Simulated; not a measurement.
Relaxation of H6O2Si3 (intended: SMILES O1[SiH2]O[SiH2][SiH2]1; positions of O3 and Si5 exchanged). Method: PBE0/def2-TZVP, restricted.

Input:
```yaml
crystal:
  periodic: [false, false, false]
  atoms:
    - { symbol: O, position_ang: [-1.5939, 0.0495, 0.5266] }
    - { symbol: Si, position_ang: [-0.4613, 1.3423, 0.7312] }
    - { symbol: O, position_ang: [-0.7923, -1.0651, -0.4966] }
    - { symbol: Si, position_ang: [1.3086, -0.5107, -0.1889] }
    - { symbol: Si, position_ang: [1.1624, 0.7769, 0.9303] }
    - { symbol: H, position_ang: [-0.8413, 2.1243, 1.9165] }
    - { symbol: H, position_ang: [-0.5243, 2.231, -0.4399] }
    - { symbol: H, position_ang: [1.9124, -0.0326, -1.4414] }
    - { symbol: H, position_ang: [2.065, -1.6217, 0.4067] }
    - { symbol: H, position_ang: [-1.1904, -0.8514, -1.8958] }
    - { symbol: H, position_ang: [-1.045, -2.4424, -0.0488] }
basis:
  gaussian: { orbitals: def2-TZVP }
hamiltonian:
  xc: pbe0
magnetization:
  spin_polarized: false
relax:
  f_tol: 0.004
  max_steps: 150
  escape_saddle: false
```

Output:

```
[...]
mean field -27813.91889934 eV, -1022.1426665995 hartree, gradient 1.3e-5 eV, S^2 0.000000; 0 other end points of the search recorded, 0 dependent functions left out
the calculation of the forces begins
reference -27813.91893356 eV, -1022.1426678571 hartree; 32, 32 occupied and 177, 177 virtual orbitals, 1370 factors
relax step  35: F+E_penalty+E_count = -27813.91889934 eV  Δ(F+E_penalty+E_count) = +2.068e-4 eV  max|allowed force component| = 1.001e-1 eV/Å  Δτ_max = 0.0411 Å  (33 SCF iters, rejected (line search))
these checks for a lower state are left out or cut short: starts, cluster_reference, orbital_swaps, neighbouring_geometries, increment
integrals: 0.15 GiB planned
1370 factors; their error is unknown
mean field: 1.32 GiB planned
mean field evaluation 288: about -27813.9200 eV, gradient 1.3e-5 eV
mean field -27813.91995304 eV, -1022.1427053221 hartree, gradient 1.3e-5 eV, S^2 0.000000; 0 other end points of the search recorded, 0 dependent functions left out
the calculation of the forces begins
reference -27813.91998724 eV, -1022.1427065790 hartree; 32, 32 occupied and 177, 177 virtual orbitals, 1370 factors
relax step  36: F+E_penalty+E_count = -27813.91995304 eV  Δ(F+E_penalty+E_count) = -8.469e-4 eV  max|allowed force component| = 5.261e-2 eV/Å  Δτ_max = 0.0200 Å  (33 SCF iters, accepted)
these checks for a lower state are left out or cut short: starts, cluster_reference, orbital_swaps, neighbouring_geometries, increment
integrals: 0.15 GiB planned
1370 factors; their error is unknown
mean field: 1.32 GiB planned
mean field -27813.91995606 eV, -1022.1427054333 hartree, gradient 1.3e-5 eV, S^2 0.000000; 0 other end points of the search recorded, 0 dependent functions left out
the calculation of the forces begins
reference -27813.91999026 eV, -1022.1427066898 hartree; 32, 32 occupied and 177, 177 virtual orbitals, 1370 factors
relax step  37: F+E_penalty+E_count = -27813.91995606 eV  Δ(F+E_penalty+E_count) = -3.025e-6 eV  max|allowed force component| = 5.636e-2 eV/Å  Δτ_max = 0.0178 Å  (33 SCF iters, accepted)
these checks for a lower state are left out or cut short: starts, cluster_reference, orbital_swaps, neighbouring_geometries, increment
integrals: 0.15 GiB planned
1370 factors; their error is unknown
mean field: 1.32 GiB planned
mean field -27813.92010339 eV, -1022.1427108474 hartree, gradient 1.3e-5 eV, S^2 0.000000; 0 other end points of the search recorded, 0 dependent functions left out
the calculation of the forces begins
reference -27813.92013753 eV, -1022.1427121021 hartree; 32, 32 occupied and 177, 177 virtual orbitals, 1370 factors
relax step  38: F+E_penalty+E_count = -27813.92010339 eV  Δ(F+E_penalty+E_count) = -1.473e-4 eV  max|allowed force component| = 2.551e-2 eV/Å  Δτ_max = 0.0301 Å  (33 SCF iters, accepted)
these checks for a lower state are left out or cut short: starts, cluster_reference, orbital_swaps, neighbouring_geometries, increment
integrals: 0.15 GiB planned
1370 factors; their error is unknown
mean field: 1.32 GiB planned
mean field -27813.92021052 eV, -1022.1427147844 hartree, gradient 1.3e-5 eV, S^2 0.000000; 0 other end points of the search recorded, 0 dependent functions left out
the calculation of the forces begins
reference -27813.92024464 eV, -1022.1427160383 hartree; 32, 32 occupied and 177, 177 virtual orbitals, 1370 factors
relax step  39: F+E_penalty+E_count = -27813.92021052 eV  Δ(F+E_penalty+E_count) = -1.071e-4 eV  max|allowed force component| = 5.416e-2 eV/Å  Δτ_max = 0.0153 Å  (34 SCF iters, accepted)
these checks for a lower state are left out or cut short: starts, cluster_reference, orbital_swaps, neighbouring_geometries, increment
integrals: 0.15 GiB planned
1370 factors; their error is unknown
mean field: 1.32 GiB planned
mean field -27813.92034135 eV, -1022.1427195923 hartree, gradient 1.3e-5 eV, S^2 0.000000; 0 other end points of the search recorded, 0 dependent functions left out
the calculation of the forces begins
reference -27813.92037547 eV, -1022.1427208463 hartree; 32, 32 occupied and 177, 177 virtual orbitals, 1370 factors
relax step  40: F+E_penalty+E_count = -27813.92034135 eV  Δ(F+E_penalty+E_count) = -1.308e-4 eV  max|allowed force component| = 1.220e-2 eV/Å  Δτ_max = 0.0069 Å  (34 SCF iters, accepted)
these checks for a lower state are left out or cut short: starts, cluster_reference, orbital_swaps, neighbouring_geometries, increment
integrals: 0.15 GiB planned
1370 factors; their error is unknown
mean field: 1.32 GiB planned
mean field evaluation 320: about -27813.9204 eV, gradient 3.7e-5 eV
mean field -27813.92035227 eV, -1022.1427199936 hartree, gradient 8.0e-6 eV, S^2 0.000000; 0 other end points of the search recorded, 0 dependent functions left out
the calculation of the forces begins
reference -27813.92038639 eV, -1022.1427212476 hartree; 32, 32 occupied and 177, 177 virtual orbitals, 1370 factors
relax step  41: F+E_penalty+E_count = -27813.92035227 eV  Δ(F+E_penalty+E_count) = -1.092e-5 eV  max|allowed force component| = 9.860e-3 eV/Å  Δτ_max = 0.0024 Å  (25 SCF iters, accepted)
these checks for a lower state are left out or cut short: starts, cluster_reference, orbital_swaps, neighbouring_geometries, increment
integrals: 0.15 GiB planned
1370 factors; their error is unknown
mean field: 1.33 GiB planned
mean field -27813.92036091 eV, -1022.1427203112 hartree, gradient 1.5e-5 eV, S^2 0.000000; 0 other end points of the search recorded, 0 dependent functions left out
the calculation of the forces begins
reference -27813.92039503 eV, -1022.1427215650 hartree; 32, 32 occupied and 177, 177 virtual orbitals, 1370 factors
relax step  42: F+E_penalty+E_count = -27813.92036091 eV  Δ(F+E_penalty+E_count) = -8.642e-6 eV  max|allowed force component| = 7.101e-3 eV/Å  Δτ_max = 0.0040 Å  (25 SCF iters, accepted)
these checks for a lower state are left out or cut short: starts, cluster_reference, orbital_swaps, neighbouring_geometries, increment
integrals: 0.15 GiB planned
1370 factors; their error is unknown
mean field: 1.32 GiB planned
mean field -27813.92036738 eV, -1022.1427205488 hartree, gradient 1.3e-5 eV, S^2 0.000000; 0 other end points of the search recorded, 0 dependent functions left out
the calculation of the forces begins
reference -27813.92040149 eV, -1022.1427218023 hartree; 32, 32 occupied and 177, 177 virtual orbitals, 1370 factors
relax step  43: F+E_penalty+E_count = -27813.92036738 eV  Δ(F+E_penalty+E_count) = -6.466e-6 eV  max|allowed force component| = 4.082e-3 eV/Å  Δτ_max = 0.0050 Å  (35 SCF iters, accepted)
these checks for a lower state are left out or cut short: starts, cluster_reference, orbital_swaps, neighbouring_geometries, increment
integrals: 0.15 GiB planned
1370 factors; their error is unknown
mean field: 1.33 GiB planned
mean field -27813.92036876 eV, -1022.1427205997 hartree, gradient 2.2e-5 eV, S^2 0.000000; 0 other end points of the search recorded, 0 dependent functions left out
the calculation of the forces begins
reference -27813.92040287 eV, -1022.1427218531 hartree; 32, 32 occupied and 177, 177 virtual orbitals, 1370 factors
relax step  44: F+E_penalty+E_count = -27813.92036876 eV  Δ(F+E_penalty+E_count) = -1.383e-6 eV  max|allowed force component| = 2.182e-3 eV/Å  Δτ_max = 0.0012 Å  (23 SCF iters, accepted)
integrals: 0.15 GiB planned
1370 factors; their error is unknown
mean field: 1.33 GiB planned
mean field evaluation 352: about -27813.8128 eV, gradient 1.4e-1 eV
mean field -27813.92036876 eV, -1022.1427205997 hartree, gradient 2.1e-5 eV, S^2 0.000000; 1 other end points of the search recorded, 0 dependent functions left out
the calculation of the forces begins
reference -27813.92040287 eV, -1022.1427218531 hartree; 32, 32 occupied and 177, 177 virtual orbitals, 1370 factors
Total energy: -27813.92040287 eV, -1022.1427218531 hartree
Atom 0 at    -2.038004     0.347250     0.397352 Å, force    -0.001127     0.002182     0.000745 eV/Å
Atom 1 at    -0.865815     1.293841     0.999238 Å, force    -0.000781    -0.002128    -0.000863 eV/Å
Atom 2 at    -0.299119    -1.466635    -0.605487 Å, force     0.000042    -0.001196    -0.000545 eV/Å
Atom 3 at     1.225753    -0.773876    -0.397420 Å, force     0.000641     0.000321     0.000308 eV/Å
Atom 4 at     1.340545     1.204200     0.897549 Å, force     0.000733     0.000166     0.000244 eV/Å
Atom 5 at    -1.571595     2.525332     1.438440 Å, force    -0.000111    -0.000075    -0.000073 eV/Å
Atom 6 at     0.315167     1.981336    -0.152478 Å, force    -0.000280    -0.000033    -0.000104 eV/Å
Atom 7 at     1.816683    -0.572570    -1.753699 Å, force    -0.000232    -0.000097    -0.000144 eV/Å
Atom 8 at     2.083591    -1.787859     0.286482 Å, force     0.000075     0.000105     0.000048 eV/Å
Atom 9 at    -1.674707    -0.469553     0.001470 Å, force     0.001422    -0.000018     0.000000 eV/Å
Atom 10 at    -0.332600    -2.281366    -1.111548 Å, force    -0.000383     0.000771     0.000384 eV/Å
Dipole moment:    -0.080728    -0.346771    -0.141534 e Å
```

Vibrations at the relaxed geometry, end of the output:

```
Atom 3 at     1.225753    -0.773876    -0.397420 Å, force     0.000624     0.000527     0.000496 eV/Å
Atom 4 at     1.340545     1.204200     0.897549 Å, force     0.000830    -0.000287     0.000076 eV/Å
Atom 5 at    -1.571595     2.525332     1.438440 Å, force    -0.000110    -0.000061    -0.000093 eV/Å
Atom 6 at     0.315167     1.981336    -0.152478 Å, force    -0.000388     0.000351    -0.000074 eV/Å
Atom 7 at     1.816683    -0.572570    -1.753699 Å, force    -0.000232    -0.000089    -0.000164 eV/Å
Atom 8 at     2.083591    -1.787859     0.286482 Å, force     0.000078     0.000103     0.000053 eV/Å
Atom 9 at    -1.674707    -0.469553     0.001470 Å, force     0.001336     0.000031     0.000093 eV/Å
Atom 10 at    -0.332600    -2.281366    -1.111548 Å, force    -0.000370     0.000777     0.000410 eV/Å
Dipole moment:    -0.080734    -0.346776    -0.141543 e Å
Vibrations: 53.80 155.05 186.47 195.26 227.79 298.43 392.93 416.01 491.20 564.35 634.51 740.88 751.26 787.09 801.11 822.36 885.92 947.01 952.08 972.59 1115.90 1600.20 2178.13 2180.67 2224.09 3559.73 3890.52 cm⁻¹, zero-point energy 1.737350 eV
```

Outcome: it rearranges (lost O1–Si5, Si2–O3, Si5–H10, Si5–H11; formed O1–H10, Si2–Si5, O3–H11, Si5–H7); minimum. Another start of this set ends 325.1 kJ/mol lower at this level (the intended structure, SMILES O1[SiH2]O[SiH2][SiH2]1; C2v). Bonds are judged by distance (1.2 times the sum of covalent radii, 1.32 for bridging hydrogen, 1.5 where pieces are held stiffly; atoms across a flat four-ring of two O, N, S or halogen bridges, and doubly bridged s-block atoms, are not joined). Atom labels in these lines count from 1, the log counts from 0.
